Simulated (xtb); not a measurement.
F₄MoO, charge +1, doublet, at a GFN2-xTB geometry (such geometries of metal compounds can be far from the true shape) (the multiplicity is a formal guess).

The xtb input:
```
$ xtb mol.xyz --gfn 1 --chrg 1 --uhf 1 --json

# file mol.xyz
6

Mo     0.04700380    -0.02591911     0.04429024
O      1.17771435    -0.64942219     1.10972418
F     -1.15193834     0.63520863    -1.08543623
F      0.02490160     1.54359112     0.78829207
F      1.03547356    -0.29290642    -1.35893280
F     -1.17464510    -1.18767329     0.46296766
```

Estimate the partial charges in atom order that GFN1-xTB in xtb returns for this input.

Mo1 2.78, O2 -0.48, F3 -0.32, F4 -0.33, F5 -0.33, F6 -0.33

What is the computed total energy (GFN1-xTB)?

-26.900037 Ha
